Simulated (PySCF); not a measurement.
**From WP04/pcSseg-1 to B97-D/pcSseg-1: the mean 13C shielding of 9 molecules**

All runs: PySCF with density fitting, gas phase, non-relativistic, closed shells, each molecule at its own PBE0-D3(BJ)/def2-SVP geometry. Shieldings use GIAOs. WP04: 12 % exact exchange; B97-D: no exact exchange.

Mean 13C shielding (ppm):

```json
{"molecule": "C#C/C([SiH3])=C/C", "WP04/pcSseg-1": "78.2", "B97-D/pcSseg-1": "87.1"}
{"molecule": "C#CC(=C)[SiH2]C", "WP04/pcSseg-1": "83.4", "B97-D/pcSseg-1": "91.9"}
{"molecule": "CC1=CC=C[SiH2]1", "WP04/pcSseg-1": "51.1", "B97-D/pcSseg-1": "?"}
{"molecule": "C#CC[SiH]1CC1", "WP04/pcSseg-1": "144.6", "B97-D/pcSseg-1": "151.6"}
{"molecule": "C[SiH]1C=CC=C1", "WP04/pcSseg-1": "57.1", "B97-D/pcSseg-1": "68.5"}
{"molecule": "CCB(C)P", "WP04/pcSseg-1": "154.4", "B97-D/pcSseg-1": "160.2"}
{"molecule": "C=C[Si@H]1C=CC1", "WP04/pcSseg-1": "48.8", "B97-D/pcSseg-1": "59.7"}
{"molecule": "C#C/C=C/[SiH2]C", "WP04/pcSseg-1": "84.1", "B97-D/pcSseg-1": "92.7"}
{"molecule": "C#CC[C@@H]1C[SiH2]1", "WP04/pcSseg-1": "135.7", "B97-D/pcSseg-1": "142.1"}
```

Q: What should B97-D/pcSseg-1 give for `CC1=CC=C[SiH2]1`?

A: The functional change moves the other 8 molecules by +8.4 ppm on average (standard deviation 2.0), which puts `CC1=CC=C[SiH2]1` at 51.1 + 8.4 = 59.5 ppm. A straight line through the pairs, y = 0.953x + 13.05, gives 61.8 ppm. The run gave 62.3 ppm: the mean change misses by 2.8, the line by 0.5 ppm.

Q: Which of the two rules would one have trusted beforehand?

A: Leaving out each listed molecule in turn and predicting it from the rest, the mean change misses by 1.75 ppm on average and the line by 0.62; so the fitted line, and for `CC1=CC=C[SiH2]1` it was the closer one.

Q: How even is the effect, and which conclusions about the order would change?

A: Among the 8 molecules with both values given it runs from +5.8 ppm for `CCB(C)P` to +11.4 ppm for `C[SiH]1C=CC=C1`; `CC1=CC=C[SiH2]1` moves by +11.2 ppm, inside this range. The change is of one sign for all of them. No pair among the 8 changes order.

The figures describe these molecules alone; neither level is taken as the truth.

Wall time of the runs with 14 to 15 atoms in the input: WP04/pcSseg-1 NMR shielding (9 runs), 12 to 20 s each; B97-D/pcSseg-1 NMR shielding (9 runs), 20 to 31 s each. They ran on one thread of Arm Neoverse N1 or Arm Neoverse V1. Each time covers all that its run computed. The hosts were shared, so the times are rough.
